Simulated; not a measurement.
A set of 12 reactions (redistribution), with CCSD(T)/CBS values in kJ/mol:

```tsv
reaction	ΔE
`C[SiH](S)CCl` + `[CH3][SnH2][SeH]` → `C[SiH](S)[SeH]` + `[CH3][SnH2][CH2]Cl`	36.4
`C[SiH]([SiH3])[SeH]` + `CNC[AsH2]` → `CNC[SeH]` + `C[SiH]([SiH3])[AsH2]`	43.7
`C[SiH]([SiH3])[SeH]` + `[AlH2][S][SnH3]` → `C[SiH]([SiH3])[S][AlH2]` + `[SeH][SnH3]`	-12.1
`[BH2][GeH]([CH3])[OH]` + `C[O][SnH]([CH3])[NH2]` → `[BH2][GeH]([CH3])[NH2]` + `C[O][SnH]([CH3])[OH]`	1.5
`O[SiH2][TeH]` + `[NH2][AlH][GeH2][F]` → `[NH2][AlH][SiH2][TeH]` + `[OH][GeH2][F]`	58.5
`[SiH3][SeH]` + `CC[SiH2][SiH2]F` → `CC[Se][SiH3]` + `F[SiH2][SiH3]`	31.7
`N=C(S)N[SiH2]F` + `O[SiH2]CS` → `F[SiH2]CS` + `N=C(S)N[SiH2]O`	15.0
`[NH2][Al]([NH2])[Br]` + `N[Si](N)(F)F` → `[NH2][Al]([F])[Br]` + `N[Si](N)(N)F`	4.4
`[F][In]([F])[SH]` + `SB(S)Cl` → `[F][In]([SH])[SH]` + `FB(S)Cl`	-101.4
`B[TeH]` + `C[BH][InH2]` → `[InH2][BH][TeH]` + `BC`	-20.1
`BB([SiH3])S` + `F[CH]([SiH3])[SnH3]` → `B[B]([SiH3])[SnH3]` + `FC([SiH3])S`	76.9
`CSBO[SiH3]` + `O[SiH2][SiH2][GeH3]` → `CS[BH][GeH3]` + `O[SiH2][SiH2]O[SiH3]`	40.6
```

Program: an electronic-structure code. Geometries: PBE0-D4/def2-TZVP. ΔE: electronic, gas phase. CCSD(T)/CBS adds triple-zeta CCSD(T) − MP2 to the extrapolated MP2 energy (def2 sets, frozen cores). This one scheme is used for every species. Functionals use def2-TZVPP. B3LYP here is the variant with VWN-RPA as its local correlation; programs differ in this. def2 core potentials past Kr. For As, Br, Ge, In, Se, Sn, Te outer-core shells are correlated without core-valence functions, which leaves a few kJ/mol of doubt a bond. Scalar relativity is left out up to krypton. One conformer a species, not always the lowest. Close contacts that the SMILES don't draw, and that count in the energies: H···Al 1.96 Å in `C[SiH]([SiH3])[S][AlH2]`.

Problem. Give the mean, mean absolute and largest difference (level minus CCSD(T)/CBS, kJ/mol) for: PBE-D4, r2SCAN-D4, PBE0-D4, B2PLYP, r2SCAN, PBE0, B3LYP, HF/def2-TZVPP, MP2/def2-TZVPP, SCS-MP2/def2-TZVPP, CCSD/def2-TZVPP, CCSD(T)/def2-TZVPP, HF/def2-QZVPP, SCS-MP2/def2-QZVPP. (Estimate.)

Solution. The calculation gave: 
```csv
level,mean,mean absolute,largest
PBE-D4,-0.8,4.6,10.7
r2SCAN-D4,0.3,3.1,-8.4
PBE0-D4,-0.3,3.7,10.2
B2PLYP,1.2,2.5,5.9
r2SCAN,0.4,3.1,-7.6
PBE0,0.0,3.7,10.8
B3LYP,1.8,4.1,8.4
HF/def2-TZVPP,3.8,8.0,-21.2
MP2/def2-TZVPP,-0.2,2.1,5.3
SCS-MP2/def2-TZVPP,0.4,2.7,8.6
CCSD/def2-TZVPP,0.5,3.0,-9.7
CCSD(T)/def2-TZVPP,-0.2,2.6,-6.2
HF/def2-QZVPP,3.8,7.7,-19.2
SCS-MP2/def2-QZVPP,0.6,1.8,6.6
```

The largest T1 diagnostic in the set is 0.016, for `[F][In]([F])[SH]` (customary mark 0.02).

CCSD(T)/CBS is a level of theory with its own doubt, and the functionals carry their triple-zeta basis error, so these figures describe this set and don't rank the functionals.

Wall-clock times of runs on species here (5 to 14 atoms): PBE-D4/def2-TZVPP single point (47 runs), 0.85 to 39 s each on 2 to 4 threads, plus one NVIDIA H100 GPU for 3 of the runs; r2SCAN-D4/def2-TZVPP single point (47 runs), 1.4 to 29 s each on 2 to 4 threads, plus one NVIDIA H100 GPU for 3 of the runs; PBE0-D4/def2-TZVP relaxation (47 runs), 6.5 s to 3.7 min each on 2 to 4 threads, plus one NVIDIA H100 GPU for 3 of the runs; PBE0-D4/def2-TZVP vibrational analysis (30 runs), 26 s to 6.5 min each on 2 to 4 threads. They ran on various AMD EPYC, Arm Neoverse and Intel Xeon processors (where recorded). Some hosts and some GPUs were shared, so the times are rough. The program was a development build.
